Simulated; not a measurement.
Values are calculated unless marked as measured or tabulated.
P, configuration [Ne] 3s2 3p3.

Code: a radial shooting solver on a logarithmic mesh with Libxc functionals. Model: scalar-relativistic Kohn-Sham, SCAN, spin-polarised, spherical densities, finite nucleus; open shells are filled with parallel spins first; meta-GGA in the generalised Kohn-Sham scheme; Fermi nuclear charge, rms radius 3.1889 fm.

Energy parts (eV):
total: -9310.676
kinetic: 9340.650
electron-nucleus: -22206.333
Hartree: 4188.813
exchange-correlation: -633.805

Orbitals (lengths in bohr, moments of r in powers of bohr):
| orbital | occ. | eigenvalue (eV) | <1/r> |
|---|---|---|---|
| 1s up | 1 | -2096.136 | 14.64 |
| 1s down | 1 | -2095.698 | 14.65 |
| 2s up | 1 | -178.0670 | 2.837 |
| 2s down | 1 | -177.7960 | 2.833 |
| 2p up | 3 | -126.6809 | 2.714 |
| 2p down | 3 | -126.1646 | 2.711 |
| 3s up | 1 | -15.7171 | 0.7113 |
| 3s down | 1 | -12.0509 | 0.7113 |
| 3p up | 3 | -6.6845 | 0.5818 |

The highest occupied level is 3p up at -6.684 eV. Summed over all electrons, <r^2> = 29.91 bohr^2, which gives a Langevin (diamagnetic) susceptibility term of -23.7 x 10^-6 cm^3/mol. The density falls to 0.001 e/bohr^3 at r = 4.20 bohr. The spin density at the nucleus is -0.0767 e/bohr^3 (1s -0.3075, 2s 0.3164, 3s -0.0856). For comparison, the ionisation energy in NIST's Atomic Spectra Database is 10.487 eV (measured). In exact Kohn-Sham theory the highest level is minus the ionisation energy, but local and semilocal functionals leave it too shallow, through self-interaction and a potential that decays too fast; potentials with the right tail come closer.

Empty levels of this run are not shown, since the potential may be unsettled where no density lies.

The run behind this took 0.99 s of wall time on one thread (processor not recorded).
